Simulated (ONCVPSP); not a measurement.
# PBE ONCV dataset for aluminium (Al), scalar-relativistic all-electron reference.

Al, optimised norm-conserving Vanderbilt (ONCV), made with ONCVPSP 4.0.1 (PBE, scalar-relativistic). Core [Ne], reference 3s2 3p1. Waves: 3s: rc 1.50 bohr, ncon 4, nbas 8, qcut 4.9 1/bohr, 1 projector; 3p: rc 2.85 bohr, ncon 4, nbas 7, qcut 3 1/bohr, 1 projector. Local part: polynomial inside 1.15 bohr (lpopt 5, dvloc0 0 Ha). Core correction: Teter function, fcfact 2, rcfact 1.3.

All-electron outer shells of the reference configuration (PBE, scalar-relativistic, ld1.x):

```json
{"shell": "2s", "level (eV)": "-108.17", "outermost node (bohr)": "0.16", "outermost maximum (bohr)": "0.50"}
{"shell": "2p", "level (eV)": "-69.64", "outermost node (bohr)": "–", "outermost maximum (bohr)": "0.43"}
{"shell": "3s", "level (eV)": "-7.75", "outermost node (bohr)": "0.80", "outermost maximum (bohr)": "2.09"}
{"shell": "3p", "level (eV)": "-2.71", "outermost node (bohr)": "0.82", "outermost maximum (bohr)": "2.64"}
```

**Question.** Does this generation succeed?

**Answer.** No. ONCVPSP 4.0.1 stopped with "optimize: ERROR ps0norm > uunorm, code will stop": the continuity conditions at rc already need more norm inside rc than the all-electron wave has, so norm conservation cannot be met. It happened in the s channel.

The ONCVPSP run behind this lasted 0.26 s of wall time on one thread (processor not recorded).
